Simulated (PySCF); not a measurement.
Several orderings of computed values.

Species are written as SMILES; each is one conformer at its optimised geometry, gas phase, non-relativistic unless stated; the electronic structure was computed with PySCF and density fitting.

Dipoles, sizes and rotational constants follow the conformer. The torsions of the flexible species, by atom-mapped SMILES:
- `[CH3:1][CH2:2][CH2:3][CH2:4][n:5]1[cH:6][cH:7][c:8]([CH3:9])[n:10]1`: C1–C2–C3–C4 180°, C2–C3–C4–N5 179°, C3–C4–N5–C6 82°
- `[H]/[N:1]=[CH:2]\[c:3]1[cH:4][cH:5][cH:6][s:7]1`: N1–C2–C3–C4 0°
- `[CH2:1]=[CH:2]/[C:3]([CH2:4][CH3:5])=[N:6]\[N:7]=[CH:8]\[CH2:9][CH3:10]`: C1–C2–C3–C4 1°, C2–C3–C4–C5 80°, C3–N6–N7–C8 -100°, N7–C8–C9–C10 118°
- `[CH2:1]=[CH:2][CH2:3][CH2:4][SiH2:5][SiH2:6][C:7]#[N:8]`: C1–C2–C3–C4 -120°, C2–C3–C4–Si5 58°, C3–C4–Si5–Si6 52°, C4–Si5–Si6–C7 20°
- `[CH2:1]=[C:2]([O:3][CH3:4])[CH:5]([CH3:6])[CH3:7]`: C1–C2–O3–C4 0°, C1–C2–C5–C6 119°
- `[CH3:1][C:2]([CH3:3])([CH3:4])/[N:5]=[CH:6]/[C:7]#[C:8][CH2:9][NH2:10]`: C1–C2–N5–C6 -61°, H–N10–C9–C8 59°, H–N10–C9–C8 -59°
- `[N:1]#[C:2][C@H:3]1[CH2:4][Si@H:5]([CH2:6][SiH3:7])[CH2:8]1`: C4–Si5–C6–Si7 70°

The conformers of `C=CC(C=C)=NNCCC` and `C=N[C@@H]1C=C[C@@H](N(C)C)C1` aren't listed.

Question: Rank by HOMO–LUMO gap, highest first (PBE0/pcSseg-1 at GFN2-xTB geometries).
A. `C=CCC[SiH2][SiH2]C#N`
B. `C=C(OC)C(C)C`
C. `CC/C=N/N=C(\C=C)CC`
D. `C(=N\C(C)(C)C)/C#CCN`
E. `CCCCn1ccc(C)n1`
F. `[H]/N=C\c1cccs1`
G. `C=N[C@@H]1C=C[C@@H](N(C)C)C1`
H. `C=CC(C=C)=NNCCC`

Answer: B (7.73 eV), E (7.42 eV), A (6.97 eV), D (6.00 eV), G (5.67 eV), F (5.39 eV), C (5.25 eV), H (4.80 eV).

Question: Rank by HOMO energy, highest first (PBE0/pcSseg-1 at GFN2-xTB geometries).
A. `CN([C@H]1C[C@H](N=C)C=C1)C`
B. `C=C(OC)C(C)C`
C. `C=C/C(CC)=N\N=C\CC`
D. `C=CC(C=C)=NNCCC`
E. `c1ccc(s1)/C=N\[H]`

Answer: D (-5.64 eV), A (-5.99 eV), C (-6.38 eV), B (-6.55 eV), E (-7.06 eV).

Question: Rank by smallest rotational constant, highest first (GFN2-xTB).
A. `[H]/N=C\C1=CC=CS1`
B. `CC(C)(C)/N=C/C#CCN`
C. `N#C[C@H]1C[Si@H](C[SiH3])C1`
D. `CC1(C)COC(=O)O1`
E. `C=CCC[SiH2][SiH2]C#N`
F. `C=C/C(CC)=N\N=C\CC`
G. `C=C(OC)C(C)C`

Answer: G (1.690 GHz), D (1.557 GHz), A (1.326 GHz), E (0.850 GHz), C (0.563 GHz), F (0.489 GHz), B (0.439 GHz).

By how much do the two ends of that ranking differ?

By 1.251 GHz, between `C=C(OC)C(C)C` and `CC(C)(C)/N=C/C#CCN`.

Question: Rank by dipole moment, highest first (PBE0/pcSseg-1 at GFN2-xTB geometries).
A. `CC1(C)COC(=O)O1`
B. `CCCCn1ccc(C)n1`
C. `C=CCC[SiH2][SiH2]C#N`
D. `[H]/N=C\c1cccs1`
E. `C=C(OC)C(C)C`
F. `N#C[C@H]1C[Si@H](C[SiH3])C1`

Answer: A (5.87 D), F (4.79 D), C (3.53 D), D (3.09 D), B (2.05 D), E (0.77 D).

Timing: 10 timed runs behind this (PBE0/pcSseg-1 NMR shielding; inputs of 12 to 24 atoms) took 19 s to 3 min of wall time each (median 47 s), on one thread of various Arm Neoverse processors (where recorded). Some hosts were shared with other jobs, which can slow a run.
